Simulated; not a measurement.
Program: an electronic-structure code.

input.yaml

```yaml
crystal:
  periodic: [false, false, false]
  atoms:
    - { symbol: Ta, position_ang: [0.034409, 0.303578, 0.098554] }
    - { symbol: Cl, position_ang: [2.230783, 1.092587, -0.084784] }
    - { symbol: Cl, position_ang: [0.129873, 0.793887, 2.390649] }
    - { symbol: Cl, position_ang: [0.360001, -0.848599, -1.918419] }
    - { symbol: Cl, position_ang: [-1.152908, 2.094936, -0.648566] }
    - { symbol: Cl, position_ang: [-1.676585, -1.233632, 0.595504] }
    - { symbol: Si, position_ang: [1.337044, -2.821031, 1.402432] }
    - { symbol: H, position_ang: [0.662909, -3.734783, 0.428503] }
    - { symbol: H, position_ang: [2.788075, -3.163996, 1.569871] }
    - { symbol: H, position_ang: [0.629177, -2.760325, 2.718994] }
    - { symbol: H, position_ang: [1.336521, -1.415122, 0.804364] }
basis:
  gaussian: { orbitals: def2-SVP }
hamiltonian:
  xc: pbe
neb:
  order_check: false
  images: 5
  f_tol: 0.03
  max_iterations: 8
  final_atoms:
    - { symbol: Ta, position_ang: [-0.69148507, -0.48955558, 0.38369035] }
    - { symbol: Cl, position_ang: [3.39733884, 0.2517872, 0.237655] }
    - { symbol: Cl, position_ang: [-1.27223144, -0.34274874, 2.63106315] }
    - { symbol: Cl, position_ang: [0.43330113, -1.08973517, -1.59478593] }
    - { symbol: Cl, position_ang: [-0.20915516, 1.74829604, 0.17586393] }
    - { symbol: Cl, position_ang: [-2.64860956, -1.50765938, -0.25253788] }
    - { symbol: Si, position_ang: [1.0523487, -2.20606084, 1.45736033] }
    - { symbol: H, position_ang: [0.12280539, -3.35340644, 1.79332395] }
    - { symbol: H, position_ang: [2.11465336, -2.73434281, 0.53584529] }
    - { symbol: H, position_ang: [1.66409654, -1.70481419, 2.73543613] }
    - { symbol: H, position_ang: [2.71623628, -0.26426009, -0.74581231] }
  initial_path:
    images:
      - { positions_ang: [[0.034409, 0.303578, 0.098554], [2.230783, 1.092587, -0.084784], [0.129873, 0.793887, 2.390649], [0.360001, -0.848599, -1.918419], [-1.152908, 2.094936, -0.648566], [-1.676585, -1.233632, 0.595504], [1.337044, -2.821031, 1.402432], [0.662909, -3.734783, 0.428503], [2.788075, -3.163996, 1.569871], [0.629177, -2.760325, 2.718994], [1.336521, -1.415122, 0.804364]] }
      - { positions_ang: [[0.01907827, 0.19250727, 0.05406505], [2.42292442, 0.7402837, -0.05131144], [0.06753481, 0.53786727, 2.40511403], [0.25132574, -0.59409805, -2.11356927], [-1.20017565, 2.08984066, -0.46770138], [-1.51685532, -1.55446254, 0.39429379], [1.19650475, -2.63811986, 1.42781533], [0.48539523, -3.64086308, 0.66262443], [2.6328008, -2.94845506, 1.43814904], [0.67533231, -2.5045208, 2.78065757], [1.64543364, -1.37247951, 0.82696484]] }
      - { positions_ang: [[0.00374755, 0.08143655, 0.00957609], [2.61506583, 0.3879804, -0.01783887], [0.00519662, 0.28184754, 2.41957906], [0.14265047, -0.33959711, -2.30871954], [-1.24744329, 2.08474533, -0.28683676], [-1.35712565, -1.87529308, 0.19308359], [1.05596549, -2.45520872, 1.45319866], [0.30788146, -3.54694317, 0.89674586], [2.4775266, -2.73291411, 1.30642709], [0.72148762, -2.2487166, 2.84232115], [1.95434628, -1.32983702, 0.84956568]] }
      - { positions_ang: [[-0.01158318, -0.02963418, -0.03491286], [2.80720725, 0.0356771, 0.01563369], [-0.05714157, 0.0258278, 2.43404409], [0.03397521, -0.08509616, -2.50386981], [-1.29471094, 2.07964999, -0.10597215], [-1.19739597, -2.19612363, -0.00812662], [0.91542624, -2.27229758, 1.47858199], [0.1303677, -3.45302325, 1.13086729], [2.32225241, -2.51737317, 1.17470513], [0.76764293, -1.99291241, 2.90398472], [2.26325892, -1.28719452, 0.87216652]] }
      - { positions_ang: [[-0.23821714, -0.18294131, 0.10462154], [3.00391778, 0.1077138, 0.08964079], [-0.46217153, -0.09703104, 2.49971711], [0.16708385, -0.41997583, -2.20084185], [-0.93285902, 1.96919868, -0.01202679], [-1.68113383, -1.96663555, -0.08959704], [0.96106706, -2.25021867, 1.4715081], [0.12784693, -3.41981765, 1.35168618], [2.25305272, -2.58969638, 0.96175185], [1.0664608, -1.89687967, 2.84780186], [2.41425138, -0.94621638, 0.33284024]] }
      - { positions_ang: [[-0.46485111, -0.33624844, 0.24415595], [3.20062831, 0.1797505, 0.16364789], [-0.86720148, -0.21988989, 2.56539013], [0.30019249, -0.7548555, -1.89781389], [-0.57100709, 1.85874736, 0.08191857], [-2.1648717, -1.73714747, -0.17106746], [1.00670788, -2.22813975, 1.46443422], [0.12532616, -3.38661205, 1.57250506], [2.18385304, -2.6620196, 0.74879857], [1.36527867, -1.80084693, 2.791619], [2.56524383, -0.60523823, -0.20648603]] }
      - { positions_ang: [[-0.69148507, -0.48955558, 0.38369035], [3.39733884, 0.2517872, 0.237655], [-1.27223144, -0.34274874, 2.63106315], [0.43330113, -1.08973517, -1.59478593], [-0.20915516, 1.74829604, 0.17586393], [-2.64860956, -1.50765938, -0.25253788], [1.0523487, -2.20606084, 1.45736033], [0.12280539, -3.35340644, 1.79332395], [2.11465336, -2.73434281, 0.53584529], [1.66409654, -1.70481419, 2.73543613], [2.71623628, -0.26426009, -0.74581231]] }
  n_images: 5
```

Command:

```bash
$ dft run input.yaml --threads 4 --pin off --max-ram 5120MiB --backend cpu --events-out ev --progress --plain --runs-dir out
```

**Question.** What does the program answer?

**Answer.** The input was rejected before any iteration.

```
Error: YAML parse error: error: line 45 column 3: unknown field `n_images`, expected one of images, spring, climbing, order_check, relax_end_points, f_tol, exx_force_gate, max_iterations, max_displacement, density_extrapolation, optimiser, initial_path, freeze_fraction, magnetization_jump, magnetization_bend, levels_near_fermi, parallel_images, constraints, final_atoms
  --> <input>:45:3
   |
43 |       - { positions_ang: [[-0.46485111, -0.33624844, 0.24415595], […
44 |       - { positions_ang: [[-0.69148507, -0.48955558, 0.38369035], […
45 |   n_images: 5
   |   ^ unknown field `n_images`, expected one of images, spring, climbing, order_check, relax_end_points, f_tol, exx_force_gate, max_iterations, max_displacement, density_extrapolation, optimiser, initial_path, freeze_fraction, magnetization_jump, magnetization_bend, levels_near_fermi, parallel_images, constraints, final_atoms
```

The PBE/def2-SVP path search behind this (11 atoms in its input) lasted 0.02 s of wall time on 4 threads of Arm Neoverse V2. The host was shared, and the program was a development build.
